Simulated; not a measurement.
1,2-elimination

Start structure (C2H7BClN, closed shell), relaxed at PBE0-D4/def2-TZVP:

```json
{"atom": "B1", "x (Å)": "0.3048", "y (Å)": "-0.0911", "z (Å)": "-0.9310"}
{"atom": "Cl2", "x (Å)": "1.2878", "y (Å)": "-0.3509", "z (Å)": "-2.4084"}
{"atom": "N3", "x (Å)": "0.9839", "y (Å)": "-0.2209", "z (Å)": "0.2736"}
{"atom": "C4", "x (Å)": "0.4693", "y (Å)": "-0.0721", "z (Å)": "1.6135"}
{"atom": "H5", "x (Å)": "1.9653", "y (Å)": "-0.4484", "z (Å)": "0.2293"}
{"atom": "C6", "x (Å)": "-1.2092", "y (Å)": "0.2540", "z (Å)": "-1.1157"}
{"atom": "H7", "x (Å)": "0.9819", "y (Å)": "0.7316", "z (Å)": "2.1507"}
{"atom": "H8", "x (Å)": "-0.5911", "y (Å)": "0.1708", "z (Å)": "1.5800"}
{"atom": "H9", "x (Å)": "0.5851", "y (Å)": "-0.9949", "z (Å)": "2.1899"}
{"atom": "H10", "x (Å)": "-1.7585", "y (Å)": "0.4019", "z (Å)": "-0.1845"}
{"atom": "H11", "x (Å)": "-1.7060", "y (Å)": "-0.5411", "z (Å)": "-1.6795"}
{"atom": "H12", "x (Å)": "-1.3133", "y (Å)": "1.1612", "z (Å)": "-1.7182"}
```

The step: C₂H₇BClN ([CH3][NH][B]([CH3])[Cl]) → C₂H₆BN ([CH3][B][N][CH3]) + HCl; bonds formed: Cl2–H5; bonds broken: B1–Cl2, N3–H5. Computed with an electronic-structure code (basis: def2-TZVPP and def2-QZVPP); correlated methods freeze the cores. Extrapolation: Hartree–Fock as exp(−7.88 √X), correlation as X^−2.97. Energies below are by CCSD(T) at an estimated basis limit (MP2 extrapolated from triple and quadruple zeta, plus CCSD(T) − MP2 in triple zeta).

Problem. What are the electronic barrier and the energy of the step, from the start structure to the end structure? (Judge from chemistry; the value comes from the calculation.)

Solution. The calculation gives: Barrier 2.689 eV; step energy 2.001 eV (uphill); reverse barrier, their difference, 0.688 eV. Barrier and step energy count from the start structure, the reverse barrier from the end structure.

The saddle point: One imaginary mode of 988i cm⁻¹.
```json
{"pair": "Cl2–H5", "start (Å)": "2.73", "saddle (Å)": "1.61", "end (Å)": "1.31"}
{"pair": "B1–Cl2", "start (Å)": "1.79", "saddle (Å)": "2.73", "end (Å)": "3.56"}
{"pair": "N3–H5", "start (Å)": "1.01", "saddle (Å)": "1.25", "end (Å)": "1.98"}
```

Zero-point energy (harmonic, PBE0-D4): ZPE is 2.667 eV at the start and 2.438 eV at the saddle, so the barrier goes from 2.689 to 2.460 eV.

First-order rate constant out of the start structure at 698 K by transition-state theory, with harmonic vibrational free energies alone and no tunnelling: ΔA‡ = 2.378 eV, so k = (kB T/h) exp(−ΔA‡/kB T) ≈ 10^-4 s⁻¹ (an order of magnitude at best: rotation, the number of equivalent paths and anharmonicity are left out).

The T1 diagnostic stays at or below 0.014. The end structure is not quite a true minimum (one mode of 33i cm⁻¹).

Labels in which every atom is bracketed show which atoms are joined, not bond orders.

For scale, one of the runs: CCSD(T)/def2-TZVPP, 264 basis functions, launched by `dft run in.yaml --threads 8 --pin off --events-out ev --progress --plain --max-ram 19148MiB`. Time: 2 min of wall clock on 8 CPU threads of an AMD EPYC 7R43; the host was shared. Peak host memory: 6.6 GiB.
